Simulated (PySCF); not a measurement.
Geometry:
| atom | x (Å) | y (Å) | z (Å) |
| --- | --- | --- | --- |
| Zr1 | -0.270 | -0.493 | -1.504 |
| C2 | 0.340 | 0.531 | 0.691 |
| C3 | 1.213 | 1.743 | 0.724 |
| C4 | -1.079 | 0.512 | 0.621 |
| C5 | -1.513 | -0.836 | 0.611 |
| C6 | -0.366 | -1.664 | 0.683 |
| C7 | 0.772 | -0.823 | 0.732 |
| H8 | 2.187 | 1.547 | 0.255 |
| H9 | 1.395 | 2.054 | 1.766 |
| H10 | 0.743 | 2.588 | 0.201 |
| H11 | -1.719 | 1.391 | 0.558 |
| H12 | -2.545 | -1.179 | 0.536 |
| H13 | -0.361 | -2.753 | 0.675 |
| H14 | 1.810 | -1.152 | 0.772 |
| Cl15 | 1.959 | -0.481 | -2.283 |
| Cl16 | -1.293 | 1.384 | -2.501 |
| Cl17 | -1.303 | -2.370 | -2.479 |

- PBE0/pcSseg-1 (def2-TZVP on Zr) with gauge-including orbitals
- PBE0-D3(BJ)/def2-SVP geometry
- code: PySCF 2.14.0 with density-fitted response routines
- one computed conformer, isolated molecule, scalar relativity only through the core potential, rapidly exchanging positions averaged

Referencing at the same level of theory: TMS for ¹³C, ¹H; ³⁵Cl vs HCl.

```json
{"atoms": "Cl15/Cl16/Cl17", "nucleus": "³⁵Cl", "count": "3", "δ (ppm)": "?"}
{"atoms": "H11/H14", "nucleus": "¹H", "count": "2", "δ (ppm)": "6.60"}
{"atoms": "C5/C6", "nucleus": "¹³C", "count": "2", "δ (ppm)": "120.2"}
{"atoms": "H8/H9/H10", "nucleus": "¹H", "count": "3", "δ (ppm)": "2.35"}
{"atoms": "H12/H13", "nucleus": "¹H", "count": "2", "δ (ppm)": "6.49"}
{"atoms": "C2", "nucleus": "¹³C", "count": "1", "δ (ppm)": "134.9"}
{"atoms": "C3", "nucleus": "¹³C", "count": "1", "δ (ppm)": "?"}
{"atoms": "C4/C7", "nucleus": "¹³C", "count": "2", "δ (ppm)": "122.8"}
```

Question: Complete the table.

Answer: 
- C3: 17.1 ppm, carbon bonded to C, 3 H
- Cl15/Cl16/Cl17: 449 ppm, chlorine bonded to Zr

Zr is described by an effective core potential, so it has no shielding of its own here; spin–orbit effects on the atoms bonded to it, which can be large, are absent, and the values of these neighbours are rough. Shifts are as computed, not scaled to solution data. Of 1309 compounds with measured shifts, 239 miss one by over three times the rms of a fit or turn the order of signals round; such compounds aren't used in these exercises. The averaged Cl atoms aren't alike in the static structure (σ from 469 to 508 ppm); the average presumes fast exchange among these sites.

Time and hardware: the PBE0/pcSseg-1 Zr:def2-TZVP NMR shielding run behind this (17 atoms in its input) needed 67 s (wall time) on one thread of Arm Neoverse V2, with a peak memory of 1.4 GiB. The host was shared with other jobs.
